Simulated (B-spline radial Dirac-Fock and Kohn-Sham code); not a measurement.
## X-ray scattering factor of Cr⁺

System: Cr⁺, [Ar] 3d4 4p1 (an excited configuration).

The computed values come from a radial finite-basis atomic code: configuration-average Dirac-Fock orbitals. f₀ is the Fourier transform of the spherical electron density, S the Waller-Hartree incoherent function, and s = sin θ/λ.

```csv
s (Å⁻¹),f₀,S
0,23.000,0.000
0.05,22.433,0.799
0.1,21.119,2.184
0.15,19.599,3.520
0.2,18.048,4.883
0.25,16.488,6.214
0.3,14.968,7.458
0.35,13.547,8.600
0.4,12.270,9.642
0.45,11.157,10.587
0.5,10.212,11.441
0.6,8.772,12.889
0.7,7.796,14.035
0.8,7.118,14.945
0.9,6.606,15.690
1,6.172,16.326
1.1,5.769,16.892
1.2,5.376,17.406
1.4,4.602,18.307
1.6,3.879,19.054
1.8,3.248,19.659
2,2.731,20.140
2.5,1.890,20.950
3,1.479,21.439
3.5,1.266,21.782
4,1.129,22.049
5,0.913,22.434
6,0.724,22.674
```

f₀ starts at the number of electrons, 23, and has fallen to half at s ≈ 0.43 Å⁻¹. The sum of ⟨r²⟩ over the electrons is 33.24 bohr².
